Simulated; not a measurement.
Reactions of CH$_{6}$ClNSi (`CN[SiH2]Cl`).

Calculated with an electronic-structure code (gas phase, PBE0-D4/def2-TZVP geometries, no zero-point term in ΔE). CCSD(T)/CBS adds triple-zeta CCSD(T) − MP2 to the extrapolated MP2 energy (def2 sets, frozen cores). This one scheme is used for every species, atoms too. DFT in def2-TZVPP. B3LYP here is the variant with VWN-RPA as its local correlation; programs differ in this. Open shells (•) are unrestricted, without spin–orbit coupling. Spin–orbit coupling would lower the free atoms: a little for C, Cl, F, Si. Each species was taken in one conformer, which may not be the lowest.

| reaction | B3LYP-D4 (eV) | CCSD/CBS(def2) (eV) | B2PLYP (eV) | CCSD(T)/CBS(def2) (eV) |
| --- | --- | --- | --- | --- |
| `CN[SiH2]Cl` + H₂ → `CN[SiH3]` + HCl | 1.00 | 0.98 | 0.98 | 1.02 |
| `CN[SiH2]Cl` + `BNC` → `BN(C)[SiH2]Cl` + CH₃NH₂ | 0.23 | 0.19 | 0.24 | 0.18 |
| `CN[SiH2]Cl` + H₂O → `CN[SiH2]O` + HCl | 0.07 | 0.09 | 0.05 | 0.10 |
| `CN[SiH2]Cl` → `C[SiH](N)Cl` | -0.89 | -0.93 | -0.90 | -0.93 |
| `CN[SiH2]Cl` + `CCCCCO` → `OCC[SiH2]Cl` + `CCCNC` | 0.89 | 0.93 | 0.92 | 0.92 |
| `CN[SiH2]Cl` → `[CH3]`• + `[NH][SiH2]Cl`• | 4.09 | 4.19 | 4.13 | 4.32 |
| `CN[SiH2]Cl` → `N[SiH2]CCl` | 1.07 | 1.07 | 1.08 | 1.05 |
| `CN[SiH2]Cl` → CH₃NH₂ + `[SiH]Cl` | 2.65 | 2.71 | 2.66 | 2.73 |
| `CN[SiH2]Cl` + F• → `C[N][SiH2]Cl`• + H–F | -1.17 | -1.11 | -1.12 | -1.14 |
| `CN[SiH2]Cl` → C• + Cl• + 6 H• + N• + Si• | 35.75 | 35.32 | 35.32 | 35.77 |

Largest T1 diagnostic: 0.014, for `C[N][SiH2]Cl`•.

Wall-clock times of runs on species here (2 to 18 atoms): PBE0-D4/def2-TZVPP single point (19 runs), 0.05 to 9 s each on 2 to 4 threads, plus one NVIDIA H100 GPU for one of the runs; PBE0-D4/def2-TZVP vibrational analysis (18 runs), 0.15 s to 3.6 min each on 2 to 4 threads, plus one NVIDIA H100 GPU for one of the runs. They ran on various AMD EPYC, Arm Neoverse and Intel Xeon processors (where recorded). Some hosts and some GPUs were shared, and the program was a development build.
